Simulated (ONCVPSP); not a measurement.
Es ONCV: all-electron and pseudo phase curves

- Element: einsteinium
- Generator: ONCVPSP 4.0.1
- Type: optimised norm-conserving Vanderbilt (ONCV)
- Functional: PBE
- Relativity: scalar-relativistic
- Frozen core: [Xe] 4f14 5d10
- Valence charge: 21
- Reference configuration: 5f11 6s2 6p6 7s1.5 (charge +0.5)
- Partial waves: 6s+7s: rc 2.15 bohr, ncon 4, nbas 7, qcut 7.3 1/bohr, 3 projectors, debl 2.4 Ha; 6p: rc 1.65 bohr, ncon 4, nbas 7, qcut 5.7 1/bohr, 2 projectors, debl 1.5 Ha; d scattering state at 0.15 Ha: rc 1.95 bohr, ncon 3, nbas 7, qcut 5 1/bohr, 2 projectors, debl 1.1 Ha; 5f: rc 0.95 bohr, ncon 4, nbas 8, qcut 11.6 1/bohr, 1 projector
- Local potential: polynomial inside 0.90 bohr (lpopt 4, dvloc0 0 Ha)
- Core correction: Teter function, fcfact 4, rcfact 1.6

In the d channel the program set the typed energies aside and used 0.050, 1.150 Ha.

The phase is arctan(r·R′/R) of the radial function R(r), unwrapped; energies in Ha, scanned from -4 to 5 Ha. A pole is an energy at which the radial function vanishes at the test radius. The pseudo phase is shifted by a multiple of π to meet the all-electron one at the reference energy, and phase errors are pseudo minus all-electron; the curves can meet again beyond the range given. Levels narrower than the energy grid can be missing from the lists of poles.

| channel | radius (bohr) | reference energy (Ha) | poles, all-electron | poles, pseudo | unbroken range about the reference energy with phases within 0.05 rad | phase error 1 Ha above the reference energy (rad) |
| --- | --- | --- | --- | --- | --- | --- |
| s | 2.18 | -0.24 | -2.06, 3.70 | -2.06, 3.70 | the whole range | +0.000 |
| p | 1.68 | -1.02 | 1.31 | 1.31 | the whole range | +0.000 |
| d | 1.98 | 0.05 | 2.19 | 2.15, 2.50 | below 2.4 | +0.000 |
| f | 0.97 | -0.28 | none | none | the whole range | +0.000 |

Note: ghosts flagged at negative energy: s at -244.2 eV, p at -23.9 eV; GHOST(+) flagged for d at 65.9 eV. A true bound ghost makes a file unfit for plane-wave use.

Phases in the d channel:

| E (Ha) | all-electron | pseudo |
| --- | --- | --- |
| -3.98 | 1.341 | 1.335 |
| -3.50 | 1.316 | 1.312 |
| -3.02 | 1.285 | 1.282 |
| -2.54 | 1.244 | 1.241 |
| -2.06 | 1.182 | 1.180 |
| -1.58 | 1.080 | 1.078 |
| -1.10 | 0.882 | 0.880 |
| -0.62 | 0.405 | 0.404 |
| -0.14 | -0.511 | -0.511 |
| 0.34 | -1.088 | -1.088 |
| 0.82 | -1.324 | -1.324 |
| 1.30 | -1.444 | -1.444 |
| 1.78 | -1.521 | -1.522 |
| 2.26 | -1.579 | -1.587 |
| 2.74 | -1.630 | -4.759 |
| 3.22 | -1.682 | -4.812 |
| 3.70 | -1.746 | -4.871 |
| 4.18 | -1.840 | -4.952 |
| 4.66 | -2.018 | -5.092 |

Time and hardware: the ONCVPSP run behind this took 5.8 s of wall time on one thread (processor not recorded). Command: `oncvpsp.x < Es.dat > Es.out`.
